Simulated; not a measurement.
Reactions of `F[Si](F)(F)BCl`.

Computed with an electronic-structure code on PBE0-D4/def2-TZVP structures; ΔE is electronic, products minus reactants. CCSD(T)/CBS is the MP2 limit (def2-TZVPP, def2-QZVPP) plus CCSD(T) − MP2 in def2-TZVPP, frozen cores. This one scheme is used for every species. For Br, Se outer-core shells are correlated without core-valence functions, which leaves a few kJ/mol of doubt a bond. Scalar relativity is left out up to krypton. Each species was taken in one conformer, which may not be the lowest. Close contacts that the SMILES don't draw, and that count in the energies: Br···B 2.66 Å in `B[SiH](F)Br`.

```json
{"reaction": "`F[Si](F)(F)BCl` + `N[SiH2]C[SeH]` → `N[SiH2]CBCl` + `F[Si](F)(F)[SeH]`", "CCSD/CBS(def2) (eV)": "-1.56"}
{"reaction": "`F[Si](F)(F)BCl` + `CS[SiH](N)F` → `N[SiH](F)BCl` + `CS[Si](F)(F)F`", "CCSD/CBS(def2) (eV)": "0.08"}
{"reaction": "`F[Si](F)(F)BCl` + `CNC=N` → `N=CNBCl` + `C[Si](F)(F)F`", "CCSD/CBS(def2) (eV)": "-2.31"}
{"reaction": "`F[Si](F)(F)BCl` + `CCSC` → `CSBCl` + `CC[Si](F)(F)F`", "CCSD/CBS(def2) (eV)": "-1.70"}
{"reaction": "`F[Si](F)(F)BCl` + `[AlH2][SiH3]` → `[SiH3]BCl` + `F[Si](F)(F)[AlH2]`", "CCSD/CBS(def2) (eV)": "0.04"}
{"reaction": "`F[Si](F)(F)BCl` + `CCO` → `CCOBCl` + `F[SiH](F)F`", "CCSD/CBS(def2) (eV)": "-1.85"}
{"reaction": "`F[Si](F)(F)BCl` + CH₃SH → `CSBCl` + `F[SiH](F)F`", "CCSD/CBS(def2) (eV)": "-1.21"}
{"reaction": "`F[Si](F)(F)BCl` + `B[SiH](F)Br` → `B[SiH](F)BCl` + `F[Si](F)(F)Br`", "CCSD/CBS(def2) (eV)": "0.05"}
{"reaction": "`F[Si](F)(F)BCl` + `CNC1C[SiH2]1` → `ClBC1C[SiH2]1` + `CN[Si](F)(F)F`", "CCSD/CBS(def2) (eV)": "-2.34"}
{"reaction": "`F[Si](F)(F)BCl` + `[SiH3][SeH]` → `[SiH3][Se]BCl` + `F[SiH](F)F`", "CCSD/CBS(def2) (eV)": "-1.07"}
```

Q: Give the CCSD(T)/CBS values in the same order. (Estimate.)

A: the program gave: -1.56, 0.08, -2.31, -1.71, 0.04, -1.84, -1.24, 0.08, -2.34, -1.10 eV.

Largest T1 diagnostic: 0.014, for `B[SiH](F)BCl`.

Wall times of runs on species here (5 to 14 atoms): PBE0-D4/def2-TZVPP single point (28 runs), 0.35 to 6.5 s each; MP2/def2-QZVPP single point (25 runs), 6.5 to 52 s each; PBE0-D4/def2-TZVP relaxation (28 runs), 2.7 s to 2.1 min each; PBE0-D4/def2-TZVP vibrational analysis (22 runs), 7.5 s to 3.7 min each. They ran on 2 to 4 threads of various AMD EPYC, Arm Neoverse and Intel Xeon processors (where recorded). Some hosts were shared with other jobs. The program was a development build.
